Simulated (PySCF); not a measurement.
C₂H₈BeSi, SMILES C[CH2][Be][SiH3]. Heavy atoms are numbered as in [Be:1]([CH2:2][CH3:3])[SiH3:9]. Hydrogens are named by the atom that carries them.

Geometry optimised at PBE0-D3(BJ)/def2-SVP. The structure was generated by enumeration; whether it is a known compound was not checked. One conformer was computed; it need not be the lowest.

Level of theory: PySCF with PBE/def2-TZVP.

ESP charges are fitted to the potential on shells at 1.4 to 2.0 van der Waals radii. Atomic charges (e), one atom of each kind:

| atom | IAO | Löwdin | Mulliken | meta-Löwdin | ESP fit |
|---|---|---|---|---|---|
| Be1 | 1.24 | 0.07 | 0.15 | 1.07 | 0.29 |
| C2 (CH2) | -0.96 | -0.44 | -0.16 | -0.82 | 0.00 |
| C3 (CH3) | -0.42 | -0.34 | -0.38 | -0.33 | -0.18 |
| H on C2 | … | 0.15 | 0.10 | 0.11 | -0.02 |
| H on C3 | … | 0.12 | 0.12 | 0.11 | 0.04 |
| Si9 (SiH3) | -0.29 | 0.10 | -0.08 | -0.31 | -0.13 |
| H on Si9 | … | -0.02 | -0.02 | -0.05 | -0.02 |

Complete the blanks. (An estimate is asked for; the answer gives what the named calculation found.)


- H on C2, IAO: 0.14
- H on C3, IAO: 0.14
- H on Si9, IAO: -0.08
